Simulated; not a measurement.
The gradient vanishes at this geometry of [Li(OH)]+.

```xyz
3

Li    -1.0195    -0.8695    -0.8464
O      0.1936     0.1724     0.1613
H      0.8260     0.6971     0.6850
```
Charge +1, spin multiplicity 2.

Task: Minimum or saddle, according to frozen-core MP2/def2-TZVP, unrestricted?

Result: Saddle, with a bend at 155i cm⁻¹. Harmonic stretching wavenumbers (cm⁻¹): 473, 3756. The linear cation is a ²Π radical, whose two bends differ (Renner–Teller effect); the run gives the same value for both, so the order of the saddle is not established. The imaginary bend moves mainly H3. Stepping along it and relaxing lowers the energy by 0.08 kcal/mol: the bonds are kept (that point against this one: sorted bond angles differing by up to 24°), and the point group is then Cs (minimum). At the final point <S²> of the reference = 0.76. Frozen core orbitals: 1, fewer than the noble-gas cores hold.
